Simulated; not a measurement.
Reactions of AlGeH8NSi (`[AlH2][NH][SiH2][GeH3]`).

Computed with an electronic-structure code on PBE0-D4/def2-TZVP structures; ΔE is electronic, products minus reactants. CCSD(T)/CBS adds triple-zeta CCSD(T) − MP2 to the extrapolated MP2 energy (def2 sets, frozen cores). This one scheme is used for every species. Functionals use def2-TZVPP. For Br, Ga, Ge outer-core shells are correlated without core-valence functions, which leaves a few kJ/mol of doubt a bond. Scalar relativity is left out up to krypton. One conformer a species, not always the lowest. Close contacts that the SMILES don't draw, and that count in the energies: Ga···O 2.32 Å in `C[CH](O)[GaH2]`; O···Ga 2.40 Å in `C[CH]([GaH2])O[SiH2][GeH3]`.

```json
{"reaction": "`[AlH2][NH][SiH2][GeH3]` + CH₃SH → `C[S][AlH2]` + `N[SiH2][GeH3]`", "r2SCAN-D4 (kJ/mol)": "-8", "CCSD/CBS(def2) (kJ/mol)": "-4", "B2PLYP (kJ/mol)": "-3"}
{"reaction": "`[AlH2][NH][SiH2][GeH3]` + `F[SiH2][SiH2]S` → `S[SiH2][SiH2][GeH3]` + `F[SiH2][NH][AlH2]`", "r2SCAN-D4 (kJ/mol)": "-47", "CCSD/CBS(def2) (kJ/mol)": "-48", "B2PLYP (kJ/mol)": "-45"}
{"reaction": "`[AlH2][NH][SiH2][GeH3]` + `ClC[SiH2]Br` → `ClC[SiH2][GeH3]` + `[AlH2][NH][SiH2]Br`", "r2SCAN-D4 (kJ/mol)": "-18", "CCSD/CBS(def2) (kJ/mol)": "-18", "B2PLYP (kJ/mol)": "-18"}
{"reaction": "`[AlH2][NH][SiH2][GeH3]` + `BOC` → `CO[SiH2][GeH3]` + `B[NH][AlH2]`", "r2SCAN-D4 (kJ/mol)": "-9", "CCSD/CBS(def2) (kJ/mol)": "-10", "B2PLYP (kJ/mol)": "-10"}
{"reaction": "`[AlH2][NH][SiH2][GeH3]` + `CC[SiH3]` → `[SiH3][SiH2][GeH3]` + `CC[NH][AlH2]`", "r2SCAN-D4 (kJ/mol)": "98", "CCSD/CBS(def2) (kJ/mol)": "107", "B2PLYP (kJ/mol)": "105"}
{"reaction": "`[AlH2][NH][SiH2][GeH3]` + silanol → `[AlH2][NH][SiH2]O[SiH3]` + GeH₄", "r2SCAN-D4 (kJ/mol)": "-111", "CCSD/CBS(def2) (kJ/mol)": "-116", "B2PLYP (kJ/mol)": "-118"}
{"reaction": "`[AlH2][NH][SiH2][GeH3]` + `NCS` → `NC[S][AlH2]` + `N[SiH2][GeH3]`", "r2SCAN-D4 (kJ/mol)": "-10", "CCSD/CBS(def2) (kJ/mol)": "-5", "B2PLYP (kJ/mol)": "-5"}
{"reaction": "`[AlH2][NH][SiH2][GeH3]` + `C[CH](O)[GaH2]` → `C[CH]([GaH2])O[SiH2][GeH3]` + `[NH2][AlH2]`", "r2SCAN-D4 (kJ/mol)": "-31", "CCSD/CBS(def2) (kJ/mol)": "-37", "B2PLYP (kJ/mol)": "-35"}
```

Question: Give the CCSD(T)/CBS values in the same order. (Best estimate.)

Answer: Computed: -4, -49, -19, -9, 105, -114, -6, -35 kJ/mol.

Largest T1 diagnostic: 0.014, for `BOC`.

Wall times of runs on species here (5 to 17 atoms): PBE0-D4/def2-TZVPP single point (24 runs), 0.35 to 7 s each on 2 to 4 threads, plus one NVIDIA H100 GPU for one of the runs; r2SCAN-D4/def2-TZVPP single point (24 runs), 0.65 to 9 s each on 2 to 4 threads, plus one NVIDIA H100 GPU for one of the runs; CCSD(T)/def2-TZVPP single point (24 runs), 1.4 s to 10 min each on 2 to 4 threads, plus one NVIDIA H100 GPU for 3 of the runs; PBE0-D4/def2-TZVP vibrational analysis (20 runs), 7.5 s to 3.7 min each on 2 to 4 threads, plus one NVIDIA H100 GPU for one of the runs. They ran on various AMD EPYC, Arm Neoverse and Intel Xeon processors (where recorded). Some hosts and some GPUs were shared, so the times are rough. The program was a development build.
